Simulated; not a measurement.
Nudged elastic band run: CH₇BClN

Input file:

```yaml
crystal:
  periodic: [false, false, false]
  atoms:
    - { symbol: B, position_ang: [0.080703, -0.322067, 0.21171] }
    - { symbol: "N", position_ang: [0.067739, -0.151691, 1.612332] }
    - { symbol: H, position_ang: [-0.742864, -0.356296, 2.187392] }
    - { symbol: H, position_ang: [0.913678, 0.005914, 2.15315] }
    - { symbol: C, position_ang: [1.382596, -0.106561, -0.629163] }
    - { symbol: H, position_ang: [1.58695, -0.990247, -1.25761] }
    - { symbol: H, position_ang: [1.228913, 0.727487, -1.336782] }
    - { symbol: H, position_ang: [2.283634, 0.114303, -0.034206] }
    - { symbol: H, position_ang: [-0.975523, -0.609834, -0.306201] }
    - { symbol: Cl, position_ang: [-0.473546, 3.054636, 0.960176] }
    - { symbol: H, position_ang: [-0.298178, 1.796555, 1.274505] }
basis:
  gaussian: { orbitals: def2-SVP }
hamiltonian:
  xc: r2scan
  dispersion: d4
neb:
  order_check: false
  images: 5
  f_tol: 0.2
  max_iterations: 60
  final_atoms:
    - { symbol: B, position_ang: [-0.00963053, 0.60240202, 0.09454104] }
    - { symbol: "N", position_ang: [-0.02929257, 0.13819023, 1.67106663] }
    - { symbol: H, position_ang: [-0.08387041, -0.87918999, 1.76924085] }
    - { symbol: H, position_ang: [0.81912656, 0.46584593, 2.1430437] }
    - { symbol: C, position_ang: [1.31052021, 0.00596668, -0.57795739] }
    - { symbol: H, position_ang: [1.32369533, -1.10004902, -0.58623845] }
    - { symbol: H, position_ang: [1.37291989, 0.32509657, -1.63071993] }
    - { symbol: H, position_ang: [2.23968988, 0.35359542, -0.08973346] }
    - { symbol: H, position_ang: [-1.0748332, 0.2145238, -0.35866412] }
    - { symbol: Cl, position_ang: [0.01426788, 2.47777083, 0.24818684] }
    - { symbol: H, position_ang: [-0.82849104, 0.55804653, 2.15253731] }
  initial_path:
    images:
      - { positions_ang: [[0.080703, -0.322067, 0.21171], [0.067739, -0.151691, 1.612332], [-0.742864, -0.356296, 2.187392], [0.913678, 0.005914, 2.15315], [1.382596, -0.106561, -0.629163], [1.58695, -0.990247, -1.25761], [1.228913, 0.727487, -1.336782], [2.283634, 0.114303, -0.034206], [-0.975523, -0.609834, -0.306201], [-0.473546, 3.054636, 0.960176], [-0.298178, 1.796555, 1.274505]] }
      - { positions_ang: [[0.05351053, -0.21399574, 0.14097893], [0.04276515, -0.09808043, 1.70805249], [-0.7912852, -0.32187505, 2.2674414], [0.89919974, 0.09568148, 2.24591123], [1.38417321, -0.07507972, -0.68471918], [1.62760685, -1.0140294, -1.15877424], [1.23868671, 0.64945124, -1.48303231], [2.24220107, 0.25015291, -0.0906129], [-0.99346827, -0.40376438, -0.40377671], [-0.4012645, 2.71598388, 0.8642104], [-0.24802329, 1.5777542, 1.42962388]] }
      - { positions_ang: [[0.02631806, -0.10592448, 0.07024787], [0.0177913, -0.04446986, 1.80377297], [-0.8397064, -0.2874541, 2.34749081], [0.88472149, 0.18544897, 2.33867245], [1.38575042, -0.04359843, -0.74027536], [1.66826369, -1.0378118, -1.05993848], [1.24846041, 0.57141548, -1.62928261], [2.20076813, 0.38600282, -0.14701979], [-1.01141353, -0.19769476, -0.50135241], [-0.328983, 2.37733177, 0.7682448], [-0.19786859, 1.3589534, 1.58474277]] }
      - { positions_ang: [[-0.00087441, 0.00214679, -0.0004832], [-0.00718254, 0.00914071, 1.89949346], [-0.88812759, -0.25303314, 2.42754021], [0.87024323, 0.27521645, 2.43143368], [1.38732764, -0.01211715, -0.79583154], [1.70892054, -1.0615942, -0.96110272], [1.25823412, 0.49337972, -1.77553292], [2.1593352, 0.52185272, -0.20342669], [-1.0293588, 0.00837486, -0.59892812], [-0.2567015, 2.03867965, 0.67227919], [-0.14771388, 1.1401526, 1.73986165]] }
      - { positions_ang: [[-0.00379312, 0.20223186, 0.03119155], [-0.01455255, 0.05215722, 1.82335118], [-0.62004187, -0.46175209, 2.20810709], [0.85320434, 0.33875961, 2.33530369], [1.36172516, -0.00608921, -0.72320682], [1.58051214, -1.07441247, -0.83614796], [1.29646271, 0.43728534, -1.72726192], [2.18612009, 0.46576695, -0.16552895], [-1.04451693, 0.07709117, -0.51884012], [-0.16637837, 2.18504338, 0.53091507], [-0.3746396, 0.94611724, 1.8774202]] }
      - { positions_ang: [[-0.00671182, 0.40231694, 0.06286629], [-0.02192256, 0.09517372, 1.7472089], [-0.35195614, -0.67047104, 1.98867397], [0.83616545, 0.40230277, 2.2391737], [1.33612268, -6.126e-05, -0.65058211], [1.45210373, -1.08723074, -0.71119321], [1.3346913, 0.38119096, -1.67899093], [2.21290499, 0.40968119, -0.1276312], [-1.05967506, 0.14580748, -0.43875212], [-0.07605524, 2.33140711, 0.38955096], [-0.60156532, 0.75208189, 2.01497876]] }
      - { positions_ang: [[-0.00963053, 0.60240202, 0.09454104], [-0.02929257, 0.13819023, 1.67106663], [-0.08387041, -0.87918999, 1.76924085], [0.81912656, 0.46584593, 2.1430437], [1.31052021, 0.00596668, -0.57795739], [1.32369533, -1.10004902, -0.58623845], [1.37291989, 0.32509657, -1.63071993], [2.23968988, 0.35359542, -0.08973346], [-1.0748332, 0.2145238, -0.35866412], [0.01426788, 2.47777083, 0.24818684], [-0.82849104, 0.55804653, 2.15253731]] }
```

Run as:

```bash
$ dft run input.yaml --threads 4 --pin off --max-ram 5120MiB --backend cpu --events-out ev --progress --plain --runs-dir out
```

Output, in part (warnings, iteration lines, the closing report on the highest movable image, with atoms numbered from 0):

```
NEB end point (image 0): max|allowed force component| = 2.005e-2 eV/Å (the criterion of neb.relax_end_points is 4.000e-2)
NEB end point (image 6): max|allowed force component| = 4.337e-3 eV/Å (the criterion of neb.relax_end_points is 4.000e-2)
NEB iter   1: max|band force component| = 9.383e0 eV/Å  barrier→ = 2.8130 eV  barrier← = 3.4054 eV  Δτ_max = 0.1999 Å  (191 SCF iters)
NEB iter   2: max|band force component| = 4.166e0 eV/Å  barrier→ = 1.7254 eV  barrier← = 2.3179 eV  Δτ_max = 0.2000 Å  (147 SCF iters)
NEB iter   3: max|band force component| = 2.118e0 eV/Å  barrier→ = 0.6283 eV  barrier← = 1.2207 eV  Δτ_max = 0.2000 Å  (155 SCF iters)
NEB iter   4: max|band force component| = 1.777e0 eV/Å  barrier→ = 0.3241 eV  barrier← = 0.9166 eV  Δτ_max = 0.1009 Å  (148 SCF iters)
NEB iter   5: max|band force component| = 6.899e-1 eV/Å  barrier→ = 0.3061 eV  barrier← = 0.8986 eV  Δτ_max = 0.1186 Å  (145 SCF iters)
NEB iter   6: max|band force component| = 6.190e-1 eV/Å  barrier→ = 0.2583 eV  barrier← = 0.8507 eV  CI = image 2  Δτ_max = 0.1973 Å  (141 SCF iters)
NEB iter   7: max|band force component| = 7.431e-1 eV/Å  barrier→ = 0.4082 eV  barrier← = 1.0006 eV  CI = image 2  Δτ_max = 0.1009 Å  (148 SCF iters)
NEB iter   8: max|band force component| = 1.200e0 eV/Å  barrier→ = 0.4712 eV  barrier← = 1.0636 eV  CI = image 2  Δτ_max = 0.0500 Å  (145 SCF iters)
NEB iter   9: max|band force component| = 7.539e-1 eV/Å  barrier→ = 0.4807 eV  barrier← = 1.0732 eV  CI = image 2  Δτ_max = 0.0375 Å  (146 SCF iters)
NEB iter  10: max|band force component| = 1.244e-1 eV/Å  barrier→ = 0.4806 eV  barrier← = 1.0731 eV  CI = image 2  Δτ_max = 0.0000 Å  (284 SCF iters)
Total energy: -15831.99461501 eV, -581.8150707902 hartree
Atom 0 at    -0.003016     0.058539     0.161672 Å, force    -0.038615     0.018340    -0.057269 eV/Å
Atom 1 at     0.050163     0.046530     1.667155 Å, force    -0.052079     0.080897     0.017543 eV/Å
Atom 2 at    -0.724709    -0.382540     2.167373 Å, force    -0.025322    -0.021366     0.031242 eV/Å
Atom 3 at     0.943887    -0.163455     2.107310 Å, force     0.049033     0.007278     0.032100 eV/Å
Atom 4 at     1.341134     0.016277    -0.623811 Å, force     0.025649    -0.012297    -0.006419 eV/Å
Atom 5 at     1.616889    -1.047280    -0.766097 Å, force     0.003983    -0.003092     0.000042 eV/Å
Atom 6 at     1.253109     0.454529    -1.627763 Å, force    -0.002155     0.012853    -0.007300 eV/Å
Atom 7 at     2.173322     0.508209    -0.096149 Å, force     0.016006     0.005623    -0.005676 eV/Å
Atom 8 at    -1.076489    -0.203431    -0.315279 Å, force    -0.003458    -0.000823     0.005757 eV/Å
Atom 9 at    -0.378966     2.550547     0.604540 Å, force     0.019832    -0.061796     0.048111 eV/Å
Atom 10 at    -0.141222     1.324274     1.556354 Å, force     0.007126    -0.025616    -0.058130 eV/Å
Dipole moment:     0.253268    -0.880919     0.530355 e Å
```

It converged. The threshold of 0.2 eV/Å is loose, so the images may lie well off the minimum-energy path. Another band between the same ends (5 images) ends at a top of the same energy, where a vibrational analysis finds 1 clearly imaginary mode. The orbitals stay closed-shell, which can raise the energy where a bond breaks towards radicals; this wasn't checked here.

Final band (atoms are numbered from 1 in the order of the input):

| image | path coordinate (Å) | energy (eV) | Cl10–H11 (Å) | B1–Cl10 (Å) | N2–H11 (Å) |
| --- | --- | --- | --- | --- | --- |
| 0 | 0.00 | 0.00 | 1.31 | 3.50 | 2.01 |
| 1 | 0.73 | 0.05 | 1.32 | 3.17 | 1.90 |
| 2 | 1.46 | 0.48 | 1.57 | 2.56 | 1.30 |
| 3 | 2.08 | -0.23 | 2.00 | 2.04 | 1.05 |
| 4 | 2.69 | -0.51 | 2.51 | 1.89 | 1.02 |
| 5 | 3.31 | -0.56 | 2.64 | 1.88 | 1.02 |
| 6 | 3.92 | -0.59 | 2.83 | 1.88 | 1.02 |

Run time: 83 s on 4 threads of Arm Neoverse V1, with other jobs on the host, peak memory 0.16 GiB.
